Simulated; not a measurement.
Problem. Species: U4+. Configuration: [Rn] 5f2. Method: scalar-relativistic Kohn-Sham, PBE, spin-unpolarised, spherical densities, point nucleus; computed with a radial shooting solver on a logarithmic mesh with Libxc functionals. Some entries of the table are withheld. Estimate them.

orbital  occ.  eigenvalue (eV)  <r> (bohr)
1s          2        -116149.5     0.01363
2s          2        -21748.43         (1)
2p          6        -18061.40     0.05340
3s          2        -5520.345      0.1478
3p          6        -4497.425      0.1521
3d         10              (2)      0.1383
4s          2        -1435.834      0.3201
4p          6        -1101.872      0.3449
4d         10        -766.8322      0.3580
4f         14              (3)      0.3545
5s          2        -349.0138      0.6665
5p          6        -245.7923      0.7503
5d         10        -137.2457      0.8796
6s          2         -84.2243       1.442
6p          6         -58.1516         (4)
5f          2         -39.7789       1.325

Solution. 
(1) 2s <r> (bohr): 0.05727
(2) 3d eigenvalue (eV): -3613.399
(3) 4f eigenvalue (eV): -411.7443
(4) 6p <r> (bohr): 1.728

The run behind this took 0.2 s of wall time on one thread (processor not recorded).
